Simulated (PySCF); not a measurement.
C3H3F3OP2.
Numbering: `[CH3:1][C:2](=[O:3])/[P:4]=[P:5]\[C:6]([F:7])([F:8])[F:9]` (hydrogens: H10, H11, H12 on C1)

The same species was optimised twice, with GFN2-xTB and with PBE0-D3(BJ)/def2-SVP (PySCF), and the same property calculations (PySCF, gas phase) were run on both structures.

```csv
coordinate,GFN2-xTB,PBE0-D3(BJ)/def2-SVP,change
C2–P4 (Å),1.895,1.914,+0.019
C6–F8 (Å),1.347,1.339,-0.008
C6–F9 (Å),1.334,1.327,-0.007
C6–F7 (Å),1.340,1.334,-0.006
C1–C2 (Å),1.494,1.499,+0.005
P4=P5 (Å),2.026,2.023,-0.003
C2=O3 (Å),1.196,1.198,+0.002
P5–C6 (Å),1.916,1.914,-0.002
C1–C2–O3 (°),126.7,125.2,-1.5
P5–C6–F9 (°),113.1,111.7,-1.4
C1–C2–P4 (°),114.6,115.9,+1.3
F7–C6–F8 (°),106.0,107.1,+1.1
F7–C6–F9 (°),107.0,108.0,+1.0
P5–C6–F7 (°),108.9,108.0,-0.9
C2–P4–P5 (°),106.5,107.3,+0.8
P4–P5–C6 (°),105.9,106.7,+0.8
C1–C2–P4–P5 (°),-111,-103,+8
P4–P5–C6–F7 (°),163,166,+3
```

Rotational constants: A = 1712, B = 980.7, C = 796.8 MHz (GFN2-xTB) against A = 1697, B = 965.5, C = 788.5 MHz (PBE0-D3(BJ)/def2-SVP). Point groups within 0.08 Å: C1 and C1.

On the GFN2-xTB structure: lowest singlet, TDDFT (eV) 2.57 [B3LYP/def2-SVPD]; isotropic polarisability (au) 95.0 [B3LYP/def2-SVPD]; HOMO (eV) -7.19 [B3LYP/def2-SVPD]; LUMO (eV) -3.62 [B3LYP/def2-SVPD]; dipole (D) 3.08 [B3LYP/def2-SVPD]; HOMO (eV) -7.41 [PBE0/pcSseg-1]; LUMO (eV) -3.57 [PBE0/pcSseg-1]; dipole (D) 2.92 [PBE0/pcSseg-1]; GIAO shielding of C1 (ppm) 150.4 [PBE0/pcSseg-1]; GIAO shielding of C2 (ppm) -37.4 [PBE0/pcSseg-1]; GIAO shielding of O3 (ppm) -433.9 [PBE0/pcSseg-1]; GIAO shielding of P4 (ppm) -316.0 [PBE0/pcSseg-1]; GIAO shielding of P5 (ppm) -206.5 [PBE0/pcSseg-1]; GIAO shielding of C6 (ppm) 47.6 [PBE0/pcSseg-1]; GIAO shielding of F7/F8/F9 (mean) (ppm) 226.8 [PBE0/pcSseg-1].

Q: What do these properties become on the PBE0-D3(BJ)/def2-SVP structure?

A: 
| property | level | on GFN2-xTB | on PBE0-D3(BJ)/def2-SVP | change |
| --- | --- | --- | --- | --- |
| lowest singlet, TDDFT (eV) | B3LYP/def2-SVPD | 2.57 | 2.62 | +0.05 |
| isotropic polarisability (au) | B3LYP/def2-SVPD | 95.0 | 95.6 | +0.6 |
| HOMO (eV) | B3LYP/def2-SVPD | -7.19 | -7.18 | +0.01 |
| LUMO (eV) | B3LYP/def2-SVPD | -3.62 | -3.58 | +0.04 |
| dipole (D) | B3LYP/def2-SVPD | 3.08 | 2.91 | -0.17 |
| energy, GFN2-xTB geometry as zero (kcal/mol) | B3LYP/def2-SVPD | 0.0 | -0.7 | -0.7 |
| HOMO (eV) | PBE0/pcSseg-1 | -7.41 | -7.40 | +0.01 |
| LUMO (eV) | PBE0/pcSseg-1 | -3.57 | -3.53 | +0.04 |
| dipole (D) | PBE0/pcSseg-1 | 2.92 | 2.78 | -0.14 |
| energy, GFN2-xTB geometry as zero (kcal/mol) | PBE0/pcSseg-1 | 0.0 | -0.4 | -0.4 |
| GIAO shielding of C1 (ppm) | PBE0/pcSseg-1 | 150.4 | 147.9 | -2.5 |
| GIAO shielding of C2 (ppm) | PBE0/pcSseg-1 | -37.4 | -38.0 | -0.6 |
| GIAO shielding of O3 (ppm) | PBE0/pcSseg-1 | -433.9 | -438.1 | -4.2 |
| GIAO shielding of P4 (ppm) | PBE0/pcSseg-1 | -316.0 | -309.4 | +6.6 |
| GIAO shielding of P5 (ppm) | PBE0/pcSseg-1 | -206.5 | -205.6 | +0.9 |
| GIAO shielding of C6 (ppm) | PBE0/pcSseg-1 | 47.6 | 49.9 | +2.3 |
| GIAO shielding of F7/F8/F9 (mean) (ppm) | PBE0/pcSseg-1 | 226.8 | 233.1 | +6.3 |

The heavy atoms differ by 0.067 Å rms after alignment. Among bonds between heavy atoms C2–P4 changes most (+0.019 Å). Changes are differences of the printed values. Neither structure is proved a minimum here.

The values belong to the conformer `[CH3:1][C:2](=[O:3])/[P:4]=[P:5]\[C:6]([F:7])([F:8])[F:9]`: C1–C2–P4–P5 -103°, P4–P5–C6–F7 166°.

Wall-clock times with 12 atoms in the input: PBE0/pcSseg-1 NMR shielding (2 runs), 28 to 40 s each; PBE0-D3(BJ)/def2-SVP geometry optimisation, 1.7 min; TDDFT B3LYP/def2-SVPD (2 runs), 1.9 to 3.7 min each. They ran on one thread of Arm Neoverse V2 or Intel Xeon Platinum 8375C (where recorded). This isn't a like-for-like benchmark. Some hosts were shared, so the times are rough.
